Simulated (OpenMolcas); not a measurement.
## C6H9N (cyclopentanecarbonitrile): the vertical ionisation energy from total energies

C6H9N has 16 atoms, charge 0, and is taken as a singlet. SMILES: `N#CC1CCCC1`. The shape is that of a GFN2-xTB optimisation. This is one conformer, not always the lowest.

Both states at this one shape; open shells run unrestricted unless said. 1 Eh = 27.2114 eV.

| level | program | singlet C6H9N (Eh) | doublet C6H9N+ (Eh) | HOMO of the first (eV) |
| --- | --- | --- | --- | --- |
| r2SCAN50/ANO-S-MB | OpenMolcas | -288.026174 | -287.489931 | -13.24 |
| r2SCAN50/ANO-S-VDZP | OpenMolcas | -288.622979 | -288.202329 | -10.48 |

**Question.** Work out the vertical ionisation energy at each level.

**Answer.** 
1. r2SCAN50/ANO-S-MB: -287.489931 − (-288.026174) = 0.536243 Eh = 14.59 eV; −ε(HOMO) = 13.24 eV.
2. r2SCAN50/ANO-S-VDZP: -288.202329 − (-288.622979) = 0.420650 Eh = 11.45 eV; −ε(HOMO) = 10.48 eV.

No measured value is set beside it here; the levels span 11.45 to 14.59 eV. Minimal sets are far from the basis-set limit.

Time and hardware: 4 timed runs behind this (inputs of 16 atoms) needed 8.7 s to 3.8 min of wall time each, on one thread of Arm Neoverse V2. Launch command of the longest: `pymolcas job.input > job.log`. The hosts were shared, so the times are rough.
